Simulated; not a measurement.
One geometry of InCp* (C₁₀H₁₅In), several levels of theory.

```yaml
crystal:
  periodic: [false, false, false]
  atoms:
    - {symbol: In, position_ang: [-0.010674, -0.006656, -2.456349]}
    - {symbol: C, position_ang: [-2.060858, -1.775832, 0.113479]}
    - {symbol: C, position_ang: [-0.927973, -0.799470, -0.023891]}
    - {symbol: C, position_ang: [0.473899, -1.129946, -0.029217]}
    - {symbol: C, position_ang: [1.050236, -2.510747, 0.100973]}
    - {symbol: C, position_ang: [1.221189, 0.101338, -0.036877]}
    - {symbol: C, position_ang: [2.712921, 0.228442, 0.083408]}
    - {symbol: C, position_ang: [0.280887, 1.192740, -0.035754]}
    - {symbol: C, position_ang: [0.627163, 2.649132, 0.086213]}
    - {symbol: C, position_ang: [-1.047398, 0.635846, -0.027316]}
    - {symbol: C, position_ang: [-2.327404, 1.410275, 0.105125]}
    - {symbol: H, position_ang: [-2.296336, -1.977343, 1.182750]}
    - {symbol: H, position_ang: [-1.826875, -2.754746, -0.350966]}
    - {symbol: H, position_ang: [-2.994065, -1.401090, -0.352855]}
    - {symbol: H, position_ang: [2.066363, -2.580847, -0.335996]}
    - {symbol: H, position_ang: [0.421116, -3.275838, -0.396999]}
    - {symbol: H, position_ang: [1.138334, -2.815248, 1.168096]}
    - {symbol: H, position_ang: [3.094301, 1.147592, -0.405053]}
    - {symbol: H, position_ang: [3.032550, 0.276509, 1.148658]}
    - {symbol: H, position_ang: [3.243132, -0.632769, -0.370217]}
    - {symbol: H, position_ang: [1.591698, 2.891476, -0.403514]}
    - {symbol: H, position_ang: [0.723755, 2.956362, 1.151823]}
    - {symbol: H, position_ang: [-0.147181, 3.301400, -0.364908]}
    - {symbol: H, position_ang: [-2.249512, 2.423095, -0.338242]}
    - {symbol: H, position_ang: [-2.609944, 1.548645, 1.172958]}
    - {symbol: H, position_ang: [-3.179306, 0.897670, -0.385338]}
basis:
  gaussian: {orbitals: def2-TZVP, fitting: {mean_field: def2-universal-jkfit}, initial_orbitals: start.molden}
hamiltonian: {xc: r2scan, dispersion: d4}
scf: {omitted_lower_state_checks: [starts]}
output: {orbitals: {seedname: orbitals}}
```

The file start.molden holds the orbitals of an earlier run on this structure, at another level or in another basis.

```sh
$ dft run in.yaml --threads 2 --pin off --events-out ev --progress --plain --max-ram 22528MiB --backend cuda --devices 0, --max-vram 18GiB
```

Shortened log:

```
Functional definition: r2SCAN
1238 factors; integrals over basis functions are off by at most 4.6e-1 eV
mean field evaluation 1: about -15788.9770 eV, gradient 7.0e0 eV
mean field evaluation 2: about -15789.0644 eV, gradient 8.4e-2 eV
mean field evaluation 4: about -15789.0845 eV, gradient 2.7e-4 eV
mean field -15789.08446067 eV, -580.2381517036 hartree, gradient 1.6e-5 eV, S^2 0.000000; 0 other end points of the search recorded, 0 dependent functions left out
reference -15789.08448030 eV, -580.2381524253 hartree; 48, 48 occupied and 402, 402 virtual orbitals, 1238 factors
Total energy: -15789.32740761 eV, -580.2470798391 hartree
Checks for a lower state left out: starts
```

It took 2.8 s on 2 threads of AMD EPYC 7R13 on a shared host and a share (18 GiB) of an NVIDIA H100 80GB HBM3, peak host memory 0.91 GiB.

The first input with `gaussian: {orbitals: STO-3G}`, `hamiltonian: {xc: hf}` (abridged; 1.2 s):

```
Functional definition: HF
mean field -165054.96402309 eV, -6065.6580495758 hartree, gradient 4.0e-5 eV, S^2 0.000000
Total energy: -165054.96402309 eV, -6065.6580495758 hartree
Checks for a lower state left out: starts
```

Geometry: PBE-D4/def2-SVP.

In the def2 sets In takes a core potential, while STO-3G treats all electrons; there is no spin–orbit coupling. Single mean-field runs in def2-TZVP are fitted with def2-universal-jkfit.
